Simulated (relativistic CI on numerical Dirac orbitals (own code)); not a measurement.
Line list: Electric-dipole lines, Og LXX

Method of calculation: Dirac-Coulomb-Breit CI, orbitals from a KLI potential per configuration, model QED (radiative potential, 1s self-energy scaled to tabulated hydrogen-like ionisation energies up to Z = 110 and extrapolated), unscaled Slater integrals (own radial code, finite nucleus).

Configuration list (outside the closed core [Ar] 3d10): 4s2 4p6 4d10 4f3, 4s2 4p6 4d9 4f4, 4s2 4p6 4d10 4f2 5s, 4s2 4p5 4d10 4f4, 4s2 4p6 4d10 4f 5s2, 4s2 4p6 4d10 4f2 5p, 4s2 4p6 4d9 4f3 5s, 4s 4p6 4d10 4f4, 4s2 4p6 4d10 4f 5s 5p, 4s2 4p6 4d9 4f2 5s2, 4s2 4p6 4d10 4f2 5d, 4s2 4p6 4d10 4f2 6s, 4s 4p6 4d10 4f2 5s2. Levels of other configurations are missing.

```tsv
λ vac (Å)	Lower	Upper	A (s⁻¹)	log gf	S velocity/length
21.927	4s2 4p6 4d10 4f3 4I°_9/2 [1]	4s2 4p6 4d9 4f4 4G_7/2 [199]	4.51e+10	-1.59	0.74
22.494	4s2 4p6 4d10 4f3 2D°_3/2 [2]	4s2 4p6 4d9 4f4 4D_3/2 [189]	6.27e+10	-1.72	0.75
22.579	4s2 4p6 4d10 4f3 4I°_9/2 [1]	4s2 4p6 4d9 4f4 4K_11/2 [148]	6.77e+12	0.79	0.85
22.712	4s2 4p6 4d10 4f3 2F°_5/2 [3]	4s2 4p6 4d9 4f4 4G_7/2 [199]	3.66e+11	-0.65	0.81
22.723	4s2 4p6 4d10 4f3 4I°_9/2 [1]	4s2 4p6 4d9 4f4 2G_9/2 [146]	5.76e+10	-1.35	0.76
22.749	4s2 4p6 4d10 4f3 4I°_9/2 [1]	4s2 4p6 4d9 4f4 2H_11/2 [144]	2.89e+11	-0.57	0.84
22.819	4s2 4p6 4d10 4f3 4I°_9/2 [1]	4s2 4p6 4d9 4f4 2F_7/2 [141]	4.02e+10	-1.60	0.71
22.852	4s2 4p6 4d10 4f3 2F°_5/2 [3]	4s2 4p6 4d9 4f4 4H_7/2 [183]	8.02e+10	-1.30	0.81
22.932	4s2 4p6 4d10 4f3 4I°_9/2 [1]	4s2 4p6 4d9 4f4 4I_9/2 [139]	3.99e+12	0.50	0.77
22.955	4s2 4p6 4d10 4f3 4I°_9/2 [1]	4s2 4p6 4d9 4f4 2G_9/2 [137]	1.03e+11	-1.09	0.77
22.974	4s2 4p6 4d10 4f3 2D°_3/2 [2]	4s2 4p6 4d9 4f4 2F_5/2 [151]	2.76e+12	0.12	0.80
22.978	4s2 4p6 4d10 4f3 2D°_3/2 [2]	4s2 4p6 4d9 4f4 4D_1/2 [150]	3.37e+12	-0.27	0.76
23.087	4s2 4p6 4d10 4f3 4I°_9/2 [1]	4s2 4p6 4d9 4f4 2G_9/2 [132]	2.77e+10	-1.65	0.77
23.144	4s2 4p6 4d10 4f3 4I°_9/2 [1]	4s2 4p6 4d9 4f4 2H_11/2 [130]	9.50e+10	-1.04	0.83
23.151	4s2 4p6 4d10 4f3 4I°_9/2 [1]	4s2 4p6 4d9 4f4 4H_7/2 [129]	2.70e+12	0.24	0.71
23.242	4s2 4p6 4d10 4f3 2D°_3/2 [2]	4s2 4p6 4d9 4f4 4F_3/2 [145]	1.71e+12	-0.26	0.77
23.280	4s2 4p6 4d10 4f3 2D°_3/2 [2]	4s2 4p6 4d9 4f4 4D_5/2 [143]	7.77e+10	-1.42	0.80
23.303	4s2 4p6 4d10 4f3 2D°_3/2 [2]	4s2 4p6 4d9 4f4 2P_3/2 [142]	2.10e+11	-1.17	0.74
23.309	4s2 4p6 4d10 4f3 2F°_5/2 [3]	4s2 4p6 4d9 4f4 2F_5/2 [151]	9.41e+11	-0.34	0.76
23.322	4s2 4p6 4d10 4f3 4I°_9/2 [1]	4s2 4p6 4d9 4f4 2G_7/2 [127]	3.01e+10	-1.71	0.68
23.459	4s2 4p6 4d10 4f3 4I°_9/2 [1]	4s2 4p6 4d9 4f4 4F_7/2 [125]	7.03e+10	-1.33	0.69
23.496	4s2 4p6 4d10 4f3 4I°_9/2 [1]	4s2 4p6 4d9 4f4 2G_9/2 [124]	6.59e+10	-1.26	0.76
23.541	4s2 4p6 4d10 4f3 2D°_3/2 [2]	4s2 4p6 4d9 4f4 4P_1/2 [136]	1.99e+11	-1.48	0.74
23.548	4s2 4p6 4d10 4f3 2D°_3/2 [2]	4s2 4p6 4d9 4f4 2F_5/2 [135]	1.39e+11	-1.16	0.80
23.586	4s2 4p6 4d10 4f3 2F°_5/2 [3]	4s2 4p6 4d9 4f4 4F_3/2 [145]	7.29e+11	-0.61	0.72
23.648	4s2 4p6 4d10 4f3 2F°_5/2 [3]	4s2 4p6 4d9 4f4 2P_3/2 [142]	8.81e+10	-1.53	0.69
23.671	4s2 4p6 4d10 4f3 2F°_5/2 [3]	4s2 4p6 4d9 4f4 2F_7/2 [141]	3.55e+10	-1.62	0.83
23.775	4s2 4p6 4d10 4f3 2D°_3/2 [2]	4s2 4p6 4d9 4f4 2D_3/2 [128]	8.76e+10	-1.53	0.75
24.028	4s2 4p6 4d10 4f3 2F°_5/2 [3]	4s2 4p6 4d9 4f4 4H_7/2 [129]	1.22e+11	-1.07	0.78
28.458	4s2 4p6 4d10 4f3 4I°_9/2 [1]	4s2 4p6 4d9 4f4 4H_9/2 [42]	1.46e+10	-1.75	0.55
```

Terms are leading LS components. Brackets give the number of a level in order of energy, since labels repeat. The list gives strong lines, with weight on those to low levels, among the lowest 200 of 2977 levels, so that lines to higher ones, which can be the strongest, are missing. Levels whose partners in the same complex of configurations lie outside the list can be far off, and so can their lines. Rates are taken at the computed energies, electric ones in the length gauge. A velocity-to-length ratio far from 1 marks an uncertain rate.

At this charge energies of transitions that change n are usually good to better than 1 %, and those within a shell (Δn = 0) to a few per cent.

LS names give the leading component of a level, which can be under half, so a name can repeat, a term be missing and a line seem to break the LS rules.

Timing: the run behind this took 2.2 s on one thread (processor not recorded).
